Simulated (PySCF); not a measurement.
Geometry:
| atom | x (Å) | y (Å) | z (Å) |
| --- | --- | --- | --- |
| Mo1 | 0.005 | -0.004 | -0.048 |
| C2 | -0.018 | -0.015 | 1.954 |
| S3 | -0.041 | -0.024 | 3.502 |
| C4 | 0.021 | 0.010 | -2.134 |
| O5 | 0.028 | 0.019 | -3.274 |
| C6 | 2.060 | -0.001 | 0.002 |
| O7 | 3.200 | 0.000 | 0.052 |
| C8 | -2.051 | -0.008 | -0.040 |
| O9 | -3.191 | -0.013 | -0.015 |
| C10 | 0.001 | 2.052 | -0.004 |
| O11 | -0.002 | 3.191 | 0.044 |
| C12 | 0.008 | -2.060 | -0.027 |
| O13 | 0.010 | -3.200 | 0.009 |

Geometry: PBE0-D3(BJ)/def2-SVP; GIAO shifts from PySCF 2.14, gas phase, scalar relativity only through the core potential, averaged over equivalent atoms.

At PBE0/pcSseg-1 (def2-TZVP on Mo) (251 basis functions, 88 s wall time on 1 thread of an Arm Neoverse V1, shared host):
```json
{"atoms": "C2", "δ (ppm)": "343.4"}
{"atoms": "C6/C8/C10/C12", "δ (ppm)": "215.6"}
{"atoms": "C4", "δ (ppm)": "215.5"}
{"atoms": "S3", "δ (ppm)": "378.9"}
{"atoms": "O5", "δ (ppm)": "434.6"}
{"atoms": "O7/O9/O11/O13", "δ (ppm)": "426.1"}
```

Chemical shifts δ = σref − σ; $^{13}$C (σ = 184.41 ppm) against TMS; $^{33}$S (σ = 495.66 ppm) against CS2; $^{17}$O (σ = 334.56 ppm) against H2O, all at this level.

Question: Predict the values at wB97X-D/pcSseg-1 (def2-TZVP on Mo) on the same geometry.

Answer: 
```tsv
atoms	δ at wB97X-D/pcSseg-1 (def2-TZVP on Mo)	change
C2	358.9	+15.5
C6/C8/C10/C12	217.7	+2.1
C4	218.0	+2.5
S3	398.1	+19.2
O5	435.7	+1.1
O7/O9/O11/O13	426.8	+0.7
```

Shifts are taken against calculated references (same method and geometry level): $^{13}$C (184.54 ppm) against TMS; $^{33}$S (493.71 ppm) vs CS2; $^{17}$O (333.19 ppm) against H2O.

The largest change is at S3 (sulfur bonded to C). Cost: 251 basis functions, 84 s wall time on 1 thread of an Arm Neoverse V1, shared host. The order of the carbon signals changes between the two levels.

Mo is described by an effective core potential, so it has no shielding of its own here; spin–orbit effects on the atoms bonded to it, which can be large, are absent, and the values of these neighbours are rough. Unscaled 17O shifts of doubly bonded oxygen tend to come out too high, by tens of ppm or more. Experimental scales use liquid or dissolved standards, which lie at an offset from isolated H2O (liquid H2O: subtract about 36 ppm).
